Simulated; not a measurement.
Am4+, 91 electrons, occupied as [Hg] 5f5 6p4 6d2 (not the ground configuration). All-electron calculation, Dirac Kohn-Sham, RPBE, spin-unpolarised, spherical densities, point nucleus; open shells are shared between the two j in proportion to 2j + 1. Program: a radial shooting solver on a logarithmic mesh with Libxc functionals.

Radial electron density D(r) = 4 pi r^2 rho(r):

r (bohr)  D(r) (e/bohr)
0.001843          57.17
0.002163          67.70
0.002518          78.72
0.002955          91.16
0.00344           103.4
0.004037          116.3
0.004699          127.7
0.005515          138.0
0.00642           145.3
0.007534          149.6
0.008771          150.0
0.01029           146.8
0.01198           141.2
0.01406           134.9
0.0165            131.1
0.01921           132.4
0.02254           140.6
0.02624           154.2
0.0308            170.6
0.03585           182.4
0.04207           184.9
0.04898           176.5
0.05748           161.3
0.06692           151.0
0.07853           153.5
0.09142           167.3
0.1073            180.4
0.1249            176.3
0.1466            151.8
0.1706            124.7
0.2002            113.7
0.2331            122.7
0.2735            132.7
0.3184            123.0
0.3737            93.23
0.4385            63.17
0.5105            48.13
0.5991            43.84
0.6974            40.66
0.8185            33.17
0.9528            24.53
1.118             17.38
1.302             12.94
1.528             9.471
1.778             6.538
2.087             3.887
2.429             2.060
2.851            0.9088
3.319            0.3618
3.895            0.1133
4.534           0.02864
5.321          0.004691
6.195         0.0005593

D(r) has 4 maxima, at r = 0.00829, 0.0401, 0.113, 0.276 bohr, and minima at 0.0172, 0.0708, 0.199 bohr, inside which lie 2.08, 10.86, 30.21 electrons.

Time and hardware: the calculation behind this took 0.35 s of wall time on one thread (processor not recorded).
